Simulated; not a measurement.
Family: H-ended Si nanodots with B on the central site. Gas-phase values, no solvent. Each species was relaxed from one start; no search for lower structures was made at this level.

Computed with PBE-D3(BJ)/def2-SVP.

| species | dipole moment (D) | vertical electron affinity (Delta-SCF) (eV) | highest occupied spin orbital (eV) |
|---|---|---|---|
| BSi16H36 nanodot (central Si replaced) | 1.40 | ___ | -5.86 |
| BSi28H36 nanodot (central Si replaced) | 0.19 | ___ | -5.81 |
| BSi34H36 nanodot (central Si replaced) | 0.08 | 4.11 | -5.73 |

Q: Fill in the missing entries.

A: 
- BSi16H36 nanodot (central Si replaced), vertical electron affinity (Delta-SCF) (eV): 3.75
- BSi28H36 nanodot (central Si replaced), vertical electron affinity (Delta-SCF) (eV): 4.10
